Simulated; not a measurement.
Task: Db42+, configuration [Xe] 4f7 6s2 (not the ground configuration). All-electron calculation, scalar-relativistic Kohn-Sham, r2SCAN, spin-polarised, spherical densities, finite nucleus; open shells are filled with parallel spins first (spin-orbit coupling, left out, can overturn this in heavy ions); meta-GGA in the generalised Kohn-Sham scheme; Fermi nuclear charge, rms radius 5.96 fm (estimated from 0.836 A^(1/3) + 0.57 fm). Program: a radial shooting solver on a logarithmic mesh with Libxc functionals. Some entries of the table are withheld. Estimate them.

| orbital | occ. | eigenvalue (eV) | <r^2> (bohr^2) |
|---|---|---|---|
| 1s up | 1 | -163581.8 | 0.0001756 |
| 1s down | 1 | -163581.8 | 0.0001756 |
| 2s up | 1 | -33777.92 | 0.002575 |
| 2s down | 1 | -33777.65 | 0.002575 |
| 2p up | 3 | -26860.14 | 0.002516 |
| 2p down | 3 | -26859.69 | 0.002516 |
| 3s up | 1 | -10223.35 | 0.01651 |
| 3s down | 1 | -10206.76 | 0.01647 |
| 3p up | 3 | -8347.929 | 0.01885 |
| 3p down | 3 | -8329.143 | 0.01880 |
| 3d up | 5 | -7052.648 | 0.01592 |
| 3d down | 5 | -7038.000 | 0.01585 |
| 4s up | 1 | -3993.174 | 0.07074 |
| 4s down | 1 | -3969.801 | 0.07098 |
| 4p up | 3 | -3354.992 | 0.08430 |
| 4p down | 3 | -3334.289 | 0.08468 |
| 4d up | 5 | -2849.341 | 0.08782 |
| 4d down | 5 | -2828.556 | 0.08839 |
| 4f up | 7 | -2389.093 | 0.07572 |
| 4f down | 0 | -2363.468 | 0.07650 |
| 5s up | 1 | -1972.079 | 0.2372 |
| 5s down | 1 | -1964.727 | 0.2391 |
| 5p up | 3 | -1721.035 | 0.2835 |
| 5p down | 3 | -1715.703 | 0.2854 |
| 5d up | 0 | -1503.908 | (1) |
| 5d down | 0 | -1498.779 | (2) |
| 6s up | 1 | -1173.243 | 0.6266 |
| 6s down | 1 | -1169.373 | 0.6307 |
| 6p up | 0 | -1052.123 | (3) |
| 6p down | 0 | -1049.100 | (4) |
| 7s up | 0 | -761.5336 | (5) |
| 7s down | 0 | -759.5620 | (6) |

Result: 
(1) 5d up <r^2> (bohr^2): 0.3163
(2) 5d down <r^2> (bohr^2): 0.3186
(3) 6p up <r^2> (bohr^2): 0.7293
(4) 6p down <r^2> (bohr^2): 0.7339
(5) 7s up <r^2> (bohr^2): 1.305
(6) 7s down <r^2> (bohr^2): 1.312

The run behind this took 0.27 s (wall time) on one thread (processor not recorded).
